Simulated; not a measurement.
Values are calculated unless marked as measured or tabulated.
Question: Code: a radial shooting solver on a logarithmic mesh with Libxc functionals. Model: scalar-relativistic Kohn-Sham, LB94 model potential, spin-unpolarised, spherical densities, finite nucleus; Fermi nuclear charge, rms radius of each element as measured or else 0.836 A^(1/3) + 0.57 fm. Response by self-consistent Sternheimer equations with the Hartree and adiabatic LDA kernel, the relativistic mass of each level held fixed and spin-orbit coupling left out. For heavy and open-shell atoms this level of theory can miss by tens of per cent. Estimate the static dipole polarisabilities of Cr2+ ([Ar] 3d4) and Bk3+ ([Rn] 5f8) and the C6 coefficients of the three pairs.

Answer: alpha = 4.078 and 7.918 bohr^3; C6 = 12.29 (Cr2+-Cr2+), 26.33 (Cr2+-Bk3+), 56.71 (Bk3+-Bk3+) hartree bohr^6.

Time and hardware: of two timed runs behind this, the shorter took 0.72 s of wall time and the longer 2 s, on one thread (processor not recorded).
